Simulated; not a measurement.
Total energies of Ru(C5H4SiH3)2 (C₁₀H₁₄RuSi₂) from the program at PBE-D4/def2-SVP, gas phase (1 Eh = 27.2114 eV = 2625.5 kJ/mol). The reference geometry is relaxed at PBE-D4/def2-SVP.

```
                 state                    geometry  energy (Eh)
      charge 0 singlet                   reference  -1062.22052
      charge 1 doublet                   reference  -1061.94583
      charge 0 triplet  relaxed at PBE-D4/def2-SVP  -1062.12170
free Ru atom (quintet)                           –    -94.79273
 free C atom (triplet)                           –    -37.75124
free Si atom (triplet)                           –   -289.12416
 free H atom (doublet)                           –     -0.49863
```

In the def2 sets Ru takes a core potential; there is no spin–orbit coupling.

(1) Work out the vertical ionisation energy to the doublet.

(2) Which of the charge 0 states is lowest, and how far above it are the others?

(3) What is the binding energy per atom against free atoms?

(1) E(charge 1 doublet) − E(charge 0 singlet) = -1061.94583 − (-1062.22052) = 0.27469 Eh = 7.47 eV. For comparison, −ε of the highest occupied level is 4.88 eV at this level, 2.59 eV less.

(2) The singlet. triplet: -1062.12170 − (-1062.22052) = 0.09882 Eh = 259.5 kJ/mol. A quintet, which d6 allows, wasn't run and may lie lower.

(3) Atoms: 1 × (-94.79273) + 10 × (-37.75124) + 2 × (-289.12416) + 14 × (-0.49863) = -1057.53427 Eh. Binding: -1057.53427 − (-1062.22052) = 4.68625 Eh = 127.52 eV, or 4.72 eV for each of 27 atoms (no zero-point energy, no counterpoise term).

Timing: 3 timed runs behind this (PBE-D4/def2-SVP single point; inputs of 27 atoms) needed 8 to 22 s of wall time each, on 4 threads of Arm Neoverse V1. Launch command: `dft run in.yaml --threads 4 --pin off --events-out ev --progress --plain --max-ram 6963MiB`. The hosts were shared with other jobs. The program was a development build.
